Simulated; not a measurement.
The program was given this input:
Input:
```yaml
crystal:
  periodic: [false, false, false]
  atoms:
    - {symbol: O, position_ang: [1.14874976, 0.11439315, -0.40506239]}
    - {symbol: B, position_ang: [0.00000000, 0.00000000, -0.00000000]}
    - {symbol: O, position_ang: [-1.14874976, -0.11439315, 0.40506239]}
    - {symbol: H, position_ang: [2.04754253, 0.12724680, -0.72918209]}
    - {symbol: H, position_ang: [-2.49693891, -0.13367362, 0.89124194]}
basis:
  gaussian:
    orbitals: def2-SVP
hamiltonian:
  xc: pbe0
total_charge: 1
```

Question: What does this run give for the total energy, number of basis functions?

Answer: 
```
Quantity                         Result
-------------------------  ------------
total energy               -175.8639 Eh
number of basis functions            52
```
